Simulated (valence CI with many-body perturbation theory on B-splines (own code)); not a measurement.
## Th⁵⁸⁺: electric-dipole lines

Calculated by relativistic CI+MBPT: four valence electrons over a frozen Dirac-Fock core [Ar] 3d10, a basis of 11 s, 11 p, 9 d, 7 f, 5 g, 2 h, 1 i functions for each j, with the one-electron correlation potential Σ1 (screened to all orders), the two-electron term Σ2, the three-electron term Σ3, Breit, model QED; selected single and double excitations, second order for the rest (own B-spline code, finite nucleus).

The last digits are not significant, and no measured levels were compared; by estimate large intervals hold to a few tenths of a per cent, small ones and those within an open d or f shell to about a per cent.

Lines 1 to 50 of 253 in falling wavelength, among levels below 8121.4 × 10³ cm⁻¹, chosen from the strongest by gf and those to the six lowest levels. Wavelengths and rates use the calculated energies. Electric multipoles are in the length gauge, E1 and E2 with the static RPA response of the core. Weak lines are less certain than strong ones. Lines between different terms over intervals too small for the method are left out, as are lines whose strength nearly cancels. The highest levels of a list are the least certain.

Levels are named by their leading jj configuration (3d3/2^4 stands for four electrons in 3d with j = 3/2), which in mixed levels can hold well under half, so a name can repeat and another be missing. Letters in brackets count levels of one name in rising energy.

```csv
λ vac (nm),Upper,Lower,A (s⁻¹),log gf,Branch %
17.76,(4s^2 4p3/2^2) J=2,(4s^2 4p1/2 4d3/2) J=2,1.06e+06,-4.60,0.2
10.93,(4s 4p1/2 4p3/2 4d3/2) J=3 [a],(4s^2 4p3/2 4d3/2) J=2,7.80e+09,-1.01,4.9
10.30,(4s 4p1/2 4p3/2 4d5/2) J=4 [a],(4s^2 4p3/2 4d5/2) J=4,5.49e+09,-1.10,32.9
10.28,(4s^2 4p3/2^2) J=2,(4s 4p1/2^2 4p3/2) J=1,1.04e+08,-3.09,24.1
10.15,(4s 4p1/2^2 4d3/2) J=2,(4s^2 4p1/2 4d3/2) J=1,1.71e+10,-0.88,15.6
10.14,(4s 4p1/2 4p3/2 4d3/2) J=4,(4s^2 4p3/2 4d3/2) J=3,1.89e+10,-0.58,29.2
9.662,(4s 4p1/2 4p3/2 4d5/2) J=4 [b],(4s^2 4p3/2 4d5/2) J=3,8.94e+09,-0.95,1.1
9.342,(4s^2 4p3/2^2) J=0,(4s 4p1/2^2 4p3/2) J=1,2.19e+08,-3.54,47.4
9.258,(4s 4p1/2 4p3/2 4d3/2) J=2 [b],(4s^2 4p3/2 4d3/2) J=2,2.08e+10,-0.87,0.8
9.251,(4s 4p1/2 4p3/2 4d5/2) J=5,(4s^2 4p3/2 4d5/2) J=4,2.78e+10,-0.41,100.0
9.181,(4s 4p1/2^2 4p3/2) J=2,(4s^2 4p1/2 4p3/2) J=2,2.23e+10,-0.85,46.7
9.161,(4s 4p1/2 4p3/2 4d5/2) J=3 [a],(4s^2 4p3/2 4d5/2) J=2,1.39e+10,-0.91,1.4
9.142,(4s 4p1/2^2 4f5/2) J=2,(4s^2 4p1/2 4f5/2) J=2,1.20e+10,-1.12,1.6
9.079,(4s 4p1/2 4p3/2 4d3/2) J=1 [b],(4s^2 4p3/2 4d3/2) J=0,1.94e+10,-1.14,0.4
9.069,(4s 4p1/2 4p3/2 4d5/2) J=4 [c],(4s^2 4p3/2 4d5/2) J=3,1.92e+10,-0.67,0.8
9.048,(4s 4p1/2^2 4f5/2) J=3,(4s^2 4p1/2 4f5/2) J=2,3.44e+10,-0.53,6.0
9.048,(4s 4p1/2 4p3/2^2) J=3,(4s^2 4p3/2^2) J=2,2.64e+10,-0.64,3.9
9.021,(4s 4p1/2^2 4d5/2) J=3,(4s^2 4p1/2 4d5/2) J=3,2.36e+10,-0.70,3.7
9.005,(4s 4p1/2 4p3/2 4d3/2) J=2 [c],(4s^2 4p3/2 4d3/2) J=1,1.58e+10,-1.02,0.3
8.966,(4s 4p1/2 4p3/2 4d3/2) J=3 [b],(4s^2 4p3/2 4d3/2) J=2,1.10e+10,-1.03,0.2
8.938,(4s 4p1/2^2 4d5/2) J=3,(4s^2 4p1/2 4d5/2) J=2,3.31e+10,-0.56,5.1
8.883,(4p1/2^2 4p3/2^2) J=2,(4s 4p1/2 4p3/2^2) J=2 [b],2.40e+10,-0.85,0.9
8.878,(4s 4p1/2 4p3/2 4d3/2) J=1 [c],(4s^2 4p3/2 4d3/2) J=1,3.25e+10,-0.94,0.8
8.873,(4s^2 4p3/2^2) J=2,(4s 4p1/2^2 4p3/2) J=2,1.09e+08,-3.19,25.3
8.837,(4s 4p1/2^2 4f7/2) J=4,(4s^2 4p1/2 4f7/2) J=4,2.69e+10,-0.55,7.3
8.817,(4s 4p1/2^2 4f7/2) J=4,(4s^2 4p1/2 4f7/2) J=3,4.50e+10,-0.33,12.2
8.816,(4s 4p1/2^2 4p3/2) J=2,(4s^2 4p1/2 4p3/2) J=1,2.54e+10,-0.83,53.3
8.809,(4s 4p1/2 4p3/2 4d3/2) J=3 [c],(4s^2 4p3/2 4d3/2) J=3,3.17e+10,-0.59,0.8
8.785,(4s 4p1/2 4p3/2 4d5/2) J=3 [b],(4s^2 4p3/2 4d5/2) J=2,1.71e+10,-0.86,1.2
8.761,(4s 4p1/2 4p3/2 4d5/2) J=1 [c],(4s^2 4p3/2 4d5/2) J=1,2.97e+10,-0.99,1.4
8.740,(4s 4p1/2 4p3/2 4d5/2) J=1 [a],(4s^2 4p3/2 4d5/2) J=2,2.18e+10,-1.12,2.0
8.716,(4s 4p1/2^2 4d3/2) J=1,(4s^2 4p1/2 4d3/2) J=2,5.18e+10,-0.75,47.4
8.687,(4s 4p1/2 4p3/2^2) J=1 [a],(4s^2 4p3/2^2) J=0,2.21e+10,-1.12,0.9
8.659,(4s 4p1/2 4p3/2 4d5/2) J=2 [c],(4s^2 4p3/2 4d5/2) J=1,3.48e+10,-0.71,1.2
8.624,(4s 4p1/2^2 4f5/2) J=2,(4s^2 4p1/2 4f5/2) J=3,5.27e+10,-0.53,7.1
8.557,(4s 4p1/2^2 4f7/2) J=3,(4s^2 4p1/2 4f7/2) J=4,5.23e+10,-0.40,12.6
8.550,(4s 4p1/2 4p3/2 4d5/2) J=2 [b],(4s^2 4p3/2 4d5/2) J=2,2.90e+10,-0.80,2.4
8.540,(4s 4p1/2^2 4f5/2) J=3,(4s^2 4p1/2 4f5/2) J=3,3.19e+10,-0.61,5.6
8.538,(4s 4p1/2^2 4f7/2) J=3,(4s^2 4p1/2 4f7/2) J=3,1.67e+10,-0.89,4.0
8.407,(4s 4p1/2^2 4d3/2) J=2,(4s^2 4p1/2 4d3/2) J=2,3.72e+10,-0.71,34.0
8.372,(4s 4p1/2^2 4d5/2) J=2,(4s^2 4p1/2 4d5/2) J=3,5.71e+10,-0.52,8.4
8.308,(4s 4p1/2 4p3/2 4d5/2) J=3 [d],(4s^2 4p3/2 4d5/2) J=3,3.38e+10,-0.61,1.0
8.300,(4s 4p1/2^2 4d5/2) J=2,(4s^2 4p1/2 4d5/2) J=2,1.55e+10,-1.10,2.3
8.193,(4s 4p1/2 4p3/2 4d5/2) J=4 [b],(4s^2 4p3/2 4d5/2) J=4,1.84e+10,-0.78,2.3
8.162,(4s 4p1/2 4p3/2 4d5/2) J=2 [d],(4s^2 4p3/2 4d5/2) J=3,4.53e+10,-0.65,1.1
8.147,(4p1/2^2 4p3/2^2) J=0,(4s 4p1/2 4p3/2^2) J=1 [a],9.05e+10,-1.05,3.4
8.040,(4s 4p1/2^2 4p3/2) J=1,(4s^2 4p1/2 4p3/2) J=2,7.22e+10,-0.68,3.8
8.006,(4s 4p1/2 4p3/2^2) J=1 [a],(4s^2 4p3/2^2) J=2,2.51e+10,-1.14,1.1
7.913,(4s 4p1/2 4p3/2^2) J=2 [b],(4s^2 4p3/2^2) J=2,4.20e+10,-0.71,1.3
7.864,(4s 4p1/2 4p3/2 4d5/2) J=3 [c],(4s^2 4p3/2 4d5/2) J=4,4.45e+10,-0.54,1.3
```

Run time: the run behind this needed 3.4 min of wall time on one thread of Arm Neoverse V1. The host was shared, so the time is rough.
